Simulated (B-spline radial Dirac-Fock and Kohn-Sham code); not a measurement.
Z = 99 (einsteinium), transition energy 340 keV. Calculated with a radial finite-basis atomic code, using a Dirac-Hartree-Slater potential of the neutral atom with a Latter tail (no hole, which puts coefficients of high multipoles low close above an edge), finite nucleus with surface currents. Subshells that would emit electrons below 1 keV are left out.

Q: A pure transition shows α(K) = 4.89, L1/L2 = 4.21 and L1/L3 = 2.87. What is its multipolarity?
A. E1
B. M2
C. E3
D. M3
E. E2
F. E4
G. M4
H. M1

A: D. For comparison, α(K), L1/L2, L1/L3 are E1 0.0282, 3.06, 5.97; E2 0.0686, 0.318, 1.08; E3 0.169, 0.195, 0.938; E4 0.392, 0.161, 0.888; M1 1.04, 6.63, 275; M2 2.56, 5.63, 14.1; M4 9.25, 3.34, 1.20.
